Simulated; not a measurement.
A set of 12 reactions (ligand exchange), with CCSD(T)/CBS values in kJ/mol:

| reaction | ΔE |
| --- | --- |
| `C[SiH](O)[SiH3]` + H–F → `C[SiH](F)[SiH3]` + H₂O | -45.3 |
| `N[SiH2]F` + `C=N` → `C=N[SiH2]F` + NH₃ | 19.3 |
| `OB[SiH2][AlH2]` + `C/C=C/N` → `C/C=C\[NH][AlH2]` + `OB[SiH3]` | -95.3 |
| `C[N](C)[Cd][OH]` + H–F → `[OH][Cd][F]` + `CNC` | -52.8 |
| `[BH2][AlH][O][SiH2]C` + `CN[SiH3]` → `C[SiH2]N(C)[SiH3]` + `[BH2][AlH][OH]` | 54.3 |
| `CN([SiH3])[SiH2]F` + `N[SiH2]S` → `N[SiH2]S[SiH2]F` + `CN[SiH3]` | 5.4 |
| `[OH][Al]([OH])[OH]` + CH₃OH → `C[O][Al]([OH])[OH]` + H₂O | 2.8 |
| `[CH3][SnH2][F]` + `[OH][AlH2]` → `[CH3][SnH2][O][AlH2]` + H–F | 20.9 |
| `O[Si](O)(F)O[SiH3]` + `BN[SiH3]` → `BN([SiH3])[SiH3]` + `O[Si](O)(O)F` | 64.1 |
| `C[Si@H](F)[C@@H](F)Cl` + `O[SiH2]O` → `C[SiH](F)O[SiH2]O` + `FCCl` | -148.9 |
| `BC=C1CC1` + `[OH][Al]([Cl])[Cl]` → `B[O][Al]([Cl])[Cl]` + `C=C1CC1` | -103.3 |
| `F[SiH](F)F` + NH₃ → `N[SiH](F)F` + H–F | 81.9 |

Computed with an electronic-structure code on PBE0-D4/def2-TZVP structures; ΔE is electronic, products minus reactants. CCSD(T)/CBS is the MP2 limit (def2-TZVPP, def2-QZVPP) plus CCSD(T) − MP2 in def2-TZVPP, frozen cores. This one scheme is used for every species. Double bonds are as drawn, so ΔE can hold a change between cis and trans. Functionals use def2-TZVPP. B3LYP here is the variant with VWN-RPA as its local correlation; programs differ in this. Elements past krypton have def2 core potentials. For Cd, Sn outer-core shells are correlated without core-valence functions, which leaves a few kJ/mol of doubt a bond. One conformer a species, not always the lowest.

(1) Give the mean, mean absolute and largest difference (level minus CCSD(T)/CBS, kJ/mol) for: PBE-D4, r2SCAN-D4, B3LYP-D4, ωB97X-V, B3LYP, HF/def2-TZVPP, MP2/def2-TZVPP, CCSD/def2-TZVPP, CCSD(T)/def2-TZVPP, HF/def2-QZVPP, MP2/def2-QZVPP, SCS-MP2/def2-QZVPP, HF/CBS(def2), MP2/CBS(def2). (Estimate.)

The largest T1 diagnostic in the set is 0.017, for `[OH][Cd][F]` (customary mark 0.02).

CCSD(T)/CBS is a level of theory with its own doubt, and the functionals carry their triple-zeta basis error, so these figures describe this set and don't rank the functionals.

## Answers

(1) The program gave:
| level | mean | mean absolute | largest |
| --- | --- | --- | --- |
| PBE-D4 | 2.4 | 7.4 | 19.1 |
| r2SCAN-D4 | 1.4 | 4.6 | 12.8 |
| B3LYP-D4 | 0.3 | 3.1 | 10.4 |
| ωB97X-V | 0.6 | 3.5 | -13.0 |
| B3LYP | 2.0 | 6.9 | 19.0 |
| HF/def2-TZVPP | -1.0 | 14.0 | -37.8 |
| MP2/def2-TZVPP | 0.4 | 4.2 | 19.9 |
| CCSD/def2-TZVPP | 0.7 | 2.5 | -5.2 |
| CCSD(T)/def2-TZVPP | 0.9 | 1.8 | 7.2 |
| HF/def2-QZVPP | -1.3 | 15.2 | -41.4 |
| MP2/def2-QZVPP | -0.3 | 3.4 | 14.5 |
| SCS-MP2/def2-QZVPP | -0.3 | 2.9 | -10.7 |
| HF/CBS(def2) | -1.4 | 15.4 | -41.9 |
| MP2/CBS(def2) | -0.5 | 3.5 | 12.6 |

Wall-clock times of runs on species here (2 to 16 atoms): PBE-D4/def2-TZVPP single point (42 runs), 0.2 to 4.6 s each on 2 to 4 threads, plus one NVIDIA H100 GPU for 2 of the runs; r2SCAN-D4/def2-TZVPP single point (42 runs), 0.45 to 8 s each on 2 to 4 threads, plus one NVIDIA H100 GPU for 2 of the runs; CCSD(T)/def2-QZVPP single point (8 runs), 0.75 to 87 s each on 2 to 4 threads, plus one NVIDIA H100 GPU for one of the runs; PBE0-D4/def2-TZVP vibrational analysis (34 runs), 0.8 s to 3.5 min each on 2 to 4 threads, plus one NVIDIA H100 GPU for one of the runs. They ran on various AMD EPYC, Arm Neoverse and Intel Xeon processors (where recorded). Some hosts and some GPUs were shared, so the times are rough. The program was a development build.
